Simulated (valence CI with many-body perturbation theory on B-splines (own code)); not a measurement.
**Energy levels of Sg40+**

Level of theory: relativistic CI+MBPT: six valence electrons over a frozen Dirac-Fock core [Kr] 4d10 4f14, radial functions for each j: 9 s, 9 p, 8 d, 6 f, 3 g, 1 h, with the one-electron correlation potential Σ1, the two-electron term Σ2, the three-electron term Σ3, Breit, model QED; selected CI, second order for the rest, scaled by the run's own slope (own B-spline code, finite nucleus).

No measured spectrum was set against this ion. As an estimate, large intervals hold to a few tenths of a per cent, small ones and those within an open d or f shell to about a per cent. The list stops below the first excitations out of the core. The start configuration was taken from a lighter ion of the sequence.

Levels 1 to 16 of 16, with energies above the lowest level, (5s^2 5p1/2^2 5p3/2^2) J=2. "Leading %" is the weight of the configuration and term that name the level; weights of strongly mixed levels are sums over their largest components and can fall short, and the name can then belong to a minority configuration. In the jj column 3d3/2^4 stands for four electrons in 3d with j = 3/2. Lifetimes count E1, E2, E3, M1 and M2 decay at the calculated energies, and are blank where another channel may lead or the interval is too uncertain; long ones can be off by a factor of two.

| No. | Configuration | Term | J | E (cm⁻¹) | Leading % | Leading jj | Second component | Lifetime |
| --- | --- | --- | --- | --- | --- | --- | --- | --- |
| 1 | 5s2 5p4 | 3P | 2 | 0 | 68 | 5s^2 5p1/2^2 5p3/2^2 (100 %) | 32 % 5s2 5p4 1D |  |
| 2 | 5s2 5p4 | 1S | 0 | 57271 | 65 | 5s^2 5p1/2^2 5p3/2^2 (99 %) | 35 % 5s2 5p4 3P | 191 ms |
| 3 | 5s2 5p3 5d | 3D° | 2 | 1193500 | 32 | 5s^2 5p1/2^2 5p3/2 5d3/2 (99 %) | 20 % 5s2 5p3 5d 3F° | 37.7 ps |
| 4 | 5s2 5p3 5d | 3P° | 0 | 1210500 | 63 | 5s^2 5p1/2^2 5p3/2 5d3/2 (99 %) | 25 % 5s2 5p3 5d 5D° | 3.46 s |
| 5 | 5s2 5p3 5d | 3D° | 1 | 1217000 | 33 | 5s^2 5p1/2^2 5p3/2 5d3/2 (99 %) | 28 % 5s2 5p3 5d 3P° | 15.1 ps |
| 6 | 5s2 5p3 5d | 3F° | 3 | 1219300 | 28 | 5s^2 5p1/2^2 5p3/2 5d3/2 (98 %) | 21 % 5s2 5p3 5d 3G° | 240 ps |
| 7 | 5s2 5p4 | 3P | 1 | 1446400 | 99 | 5s^2 5p1/2 5p3/2^3 (99 %) |  | 15.1 ns |
| 8 | 5s2 5p3 5d | 3F° | 4 | 1453700 | 51 | 5s^2 5p1/2^2 5p3/2 5d5/2 (100 %) | 24 % 5s2 5p3 5d 5D° | 6.15 μs |
| 9 | 5s2 5p4 | 1D | 2 | 1473000 | 67 | 5s^2 5p1/2 5p3/2^3 (99 %) | 32 % 5s2 5p4 3P | 22.0 ns |
| 10 | 5s2 5p3 5d | 3D° | 2 | 1481300 | 34 | 5s^2 5p1/2^2 5p3/2 5d5/2 (98 %) | 22 % 5s2 5p3 5d 3P° | 2.80 ps |
| 11 | 5s2 5p3 5d | 3D° | 3 | 1545900 | 44 | 5s^2 5p1/2^2 5p3/2 5d5/2 (97 %) | 17 % 5s2 5p3 5d 1F° | 926 fs |
| 12 | 5s2 5p3 5d | 3D° | 1 | 1569500 | 34 | 5s^2 5p1/2^2 5p3/2 5d5/2 (98 %) | 29 % 5s2 5p3 5d 3P° | 1.52 ps |
| 13 | 5s 5p5 | 3P° | 2 | 2261200 | 95 | 5s 5p1/2^2 5p3/2^3 (95 %) |  | 833 fs |
| 14 | 5s 5p5 | 1P° | 1 | 2340100 | 57 | 5s 5p1/2^2 5p3/2^3 (91 %) | 35 % 5s 5p5 3P° | 412 fs |
| 15 | 5s2 5p2 5d2 | 3F | 2 | 2406900 | 40 | 5s^2 5p1/2^2 5d3/2^2 (99 %) | 22 % 5s2 5p2 5d2 5G | 12.5 ps |
| 16 | 5s2 5p2 5d2 | 3P | 0 | 2462700 | 58 | 5s^2 5p1/2^2 5d3/2^2 (98 %) | 26 % 5s2 5p2 5d2 5D | 9.78 ps |

The ionisation energy to 5s2 5p3 2P°_3/2 of the next ion comes out as 1540.1 eV. All 16 levels together are meant to be complete up to 2474500 cm⁻¹.

The run behind this took 7.7 min of wall time on one thread of Intel Xeon at 2.3 GHz. The host was shared with other jobs, which can slow a run.
